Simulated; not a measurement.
The numbers below are computed, except where a source is named.
Numerical settings for the actinium ion Ac+, [Rn] 7s2. Code: a radial shooting solver on a logarithmic mesh with Libxc functionals. Model: scalar-relativistic Kohn-Sham, LDA (Slater exchange, Perdew-Wang correlation), spin-polarised, spherical densities, finite nucleus; Fermi nuclear charge, rms radius 5.6697 fm. The defaults (mesh step 0.008 in ln r, mesh end at 40 bohr or more with all orbitals vanishing there, Anderson mixing 0.5 over 9 steps, residual threshold near 1e-9 with the energy settled to 1e-9 hartree or 1e-11 of itself, here a cap of 71 iterations) give E = -25678.265 hartree and 7s at -9.467 eV in 14 iterations. Run on one thread of a shared host, so times are rough (Arm Neoverse V2): 0.29 s of CPU time, 0.29 s wall, 14 iterations on 2398 mesh points. Changes against that run (0 stands for a change within the tolerance of the run):

| setting | iterations | converged | E (mhartree) | e(7s) (meV) | CPU (s) |
|---|---|---|---|---|---|
| mesh step in ln r 0.005 | 14 | yes | 0 | 0 | 0.46 |
| mesh step in ln r 0.05 | 14 | yes | +0.479 | +0.00716 | 0.06 |
| mesh step in ln r 0.012 | 14 | yes | 0 | 0 | 0.2 |
| mesh end (bohr) 400 | 14 | yes | 0 | 0 | 0.29 |
| mesh end (bohr) 12 | 14 | yes | +0.0379 | +2.46 | 0.28 |
| residual threshold 1e-16 | 71 | no | 0 | 0 | 0.61 |
| residual threshold 0.001 | 10 | yes | 0 | -0.0217 | 0.23 |
| mixing 2.5 | 15 | yes | 0 | 0 | 0.31 |
| linear mixing, mixing 0.8 | 42 | yes | 0 | 0 | 0.75 |
| linear mixing, mixing 0.05 | 71 | no | -37 | -71.8 | 1.4 |
| mixing history 3 | 17 | yes | 0 | 0 | 0.32 |
| iteration cap 3 | 3 | no | -275 | -450 | 0.09 |

No run marked as converged misses the energy by more than 1 mhartree. A mesh that ends early acts as a hard wall.
